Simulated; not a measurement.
`[Cl][GeH2][SeH]`. Charge 0, multiplicity 1.

```xyz
6

Cl   -0.4752    0.1529    2.3733
Ge    0.3364    0.0790    0.3854
Se   -1.5206   -0.2999   -1.0002
H     0.9986    1.4347    0.1068
H     1.3390   -1.0816    0.3407
H    -0.6781   -0.2853   -2.2059
```

(1) What are the harmonic wavenumbers in cm⁻¹ at PBE0-D4/def2-TZVP (finite differences of forces, unscaled)? (An estimate is asked.)

## Answers

(1) Computed: 13i, 109, 298, 429, 492, 614, 642, 763, 865, 2160, 2169, 2432.

Wall times of runs on this molecule (6 atoms): PBE0-D4/def2-TZVP relaxation, 23 s; PBE0-D4/def2-TZVP vibrational analysis, 2.8 min. They ran on 2 threads (processor not recorded). The program was a development build.
